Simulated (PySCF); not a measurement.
Screening by computed properties: pick the candidate that meets the target.

Species are written as SMILES; each is one conformer at its optimised geometry, gas phase (atoms past krypton carry core potentials, spin–orbit coupling is left out); the electronic structure was computed with PySCF and density fitting.

The conformers computed, where there is a choice (atom-mapped SMILES and torsion angles):
- `[CH3:1][CH2:2][GeH:3]([CH3:4])[CH3:5]`: C1–C2–Ge3–C4 63°
- `[OH:1][c:2]1[cH:3][cH:4][cH:5][c:6]([Cl:7])[n:8]1`: H–O1–C2–C3 180°
- `[CH3:1][N:2]([CH3:3])[Ge@H:4]([NH2:5])[Cl:6]`: C1–N2–Ge4–N5 41°, H–N5–Ge4–N2 75°, H–N5–Ge4–N2 -154°
- `[OH:1][c:2]1[cH:3][cH:4][c:5]([Cl:6])[cH:7][n:8]1`: H–O1–C2–C3 180°
- `[CH3:1][C:2]([CH3:3])([CH3:4])[S:5](=[O:6])(=[O:7])[OH:8]`: C1–C2–S5–O6 50°, H–O8–S5–C2 112°
- `[O:1]=[P@H:2]([c:3]1[cH:4][cH:5][cH:6][cH:7][cH:8]1)[c:9]1[cH:10][cH:11][cH:12][s:13]1`: O1–P2–C3–C4 171°, O1–P2–C9–C10 1°
- `[cH:1]1[cH:2][s:3][c:4](-[c:5]2[cH:6][n:7][o:8][cH:9]2)[cH:10]1`: S3–C4–C5–C6 -179°
- `[CH:1]#[C:2][C:3](=[CH2:4])[C:5]([CH3:6])([CH3:7])[CH3:8]`: C2–C3–C5–C6 180°

The conformers of `FC(F)(F)[C@@H]1CCCCN1` aren't listed.

Problem. Wanted: electronic spatial extent ⟨r²⟩ about the centre of nuclear charge above 3200 bohr² (CAM-B3LYP/def2-SVPD) and lowest triplet excitation (Tamm–Dancoff) below 3.85 eV (TDA CAM-B3LYP/def2-SVPD), at PBE0-D3(BJ)/def2-SVP geometries. Which candidate meets both?
A. `Clc1cccc(O)n1`
B. `BrC1=Cc2cccc3cccc1c23`
C. `O=[P@H](C1=CC=CC=C1)C1=CC=CS1`
D. `C[CH2][GeH]([CH3])[CH3]`
E. `OS(C(C)(C)C)(=O)=O`
F. `C[N](C)[Ge@H]([NH2])[Cl]`
G. `Oc1ccc(Cl)cn1`

Solution. B. Computed values:
```csv
species,electronic spatial extent ⟨r²⟩ about the centre of nuclear charge,lowest triplet excitation (Tamm–Dancoff)
C[CH2][GeH]([CH3])[CH3],777 bohr²,7.31 eV
OS(C(C)(C)C)(=O)=O,1015 bohr²,7.59 eV
C[N](C)[Ge@H]([NH2])[Cl],1090 bohr²,5.61 eV
Clc1cccc(O)n1,1130 bohr²,3.91 eV
Oc1ccc(Cl)cn1,1211 bohr²,3.80 eV
O=[P@H](C1=CC=CC=C1)C1=CC=CS1,3175 bohr²,3.60 eV
BrC1=Cc2cccc3cccc1c23,3221 bohr²,2.34 eV
```

Problem. Wanted: HOMO–LUMO gap between 8.4 eV and 8.7 eV (CAM-B3LYP/def2-SVPD) and smallest rotational constant above 0.9 GHz (PBE0-D3(BJ)/def2-SVP), at PBE0-D3(BJ)/def2-SVP geometries. Which candidate meets both?
A. `C[CH2][GeH]([CH3])[CH3]`
B. `Oc1ccc(Cl)cn1`
C. `C#CC(=C)C(C)(C)C`
D. `c1csc(-c2cnoc2)c1`
E. `n1c(cccc1Cl)O`
F. `Cl[Te]Cl`
G. `C[N](C)[Ge@H]([NH2])[Cl]`

Solution. C. Computed values:
| species | HOMO–LUMO gap | smallest rotational constant |
| --- | --- | --- |
| Cl[Te]Cl | 6.02 eV | 1.529 GHz |
| c1csc(-c2cnoc2)c1 | 7.40 eV | 0.603 GHz |
| Oc1ccc(Cl)cn1 | 8.02 eV | 0.859 GHz |
| n1c(cccc1Cl)O | 8.23 eV | 0.937 GHz |
| C#CC(=C)C(C)(C)C | 8.56 eV | 1.368 GHz |
| C[N](C)[Ge@H]([NH2])[Cl] | 8.89 eV | 1.234 GHz |
| C[CH2][GeH]([CH3])[CH3] | 10.31 eV | 1.990 GHz |

Problem. Wanted: lowest singlet excitation between 6 eV and 7 eV (TDDFT CAM-B3LYP/def2-SVPD) and static isotropic polarisability below 82 au (CAM-B3LYP/def2-SVPD), at PBE0-D3(BJ)/def2-SVP geometries. Which candidate meets both?
A. `C[CH2][GeH]([CH3])[CH3]`
B. `C[N](C)[Ge@H]([NH2])[Cl]`
C. `OC1=NC(Cl)=CC=C1`
D. `C#CC(=C)C(C)(C)C`
E. `c1csc(-c2cnoc2)c1`
F. `Cl[Te]Cl`
G. `FC(F)(F)[C@@H]1CCCCN1`

Solution. G. Computed values:
```csv
species,lowest singlet excitation,static isotropic polarisability
Cl[Te]Cl,2.27 eV,69.0 au
c1csc(-c2cnoc2)c1,4.73 eV,106.7 au
OC1=NC(Cl)=CC=C1,5.08 eV,82.8 au
C#CC(=C)C(C)(C)C,5.57 eV,96.1 au
C[N](C)[Ge@H]([NH2])[Cl],6.20 eV,85.8 au
FC(F)(F)[C@@H]1CCCCN1,6.47 eV,78.8 au
C[CH2][GeH]([CH3])[CH3],7.49 eV,81.1 au
```

Problem. Wanted: dipole moment above 3 D (CAM-B3LYP/def2-SVPD) and vertical ionisation energy above 9.5 eV (ΔSCF CAM-B3LYP/def2-SVPD), at PBE0-D3(BJ)/def2-SVP geometries. Which candidate meets both?
A. `C[CH2][GeH]([CH3])[CH3]`
B. `c1c(cnc(c1)O)Cl`
C. `CC(C)(C)S(=O)(=O)O`
D. `Oc1cccc(Cl)n1`
E. `C[N](C)[Ge@H]([NH2])[Cl]`

Solution. C. Computed values:
```
                 species  dipole moment  vertical ionisation energy
 C[CH2][GeH]([CH3])[CH3]         0.47 D                     9.88 eV
         c1c(cnc(c1)O)Cl         0.79 D                     8.95 eV
           Oc1cccc(Cl)n1         1.98 D                     9.06 eV
C[N](C)[Ge@H]([NH2])[Cl]         2.50 D                     8.54 eV
      CC(C)(C)S(=O)(=O)O         4.23 D                    11.07 eV
```

Wall times: PBE0-D3(BJ)/def2-SVP geometry optimisation (7 runs, 3 to 20 atoms), 9.4 s to 3 min each; TDDFT CAM-B3LYP/def2-SVPD (11 runs, 3 to 22 atoms), 18 s to 7 min each. They ran on one thread of Arm Neoverse N1 or Arm Neoverse V1 (where recorded). Each time covers all that its run computed. Some hosts were shared with other jobs.
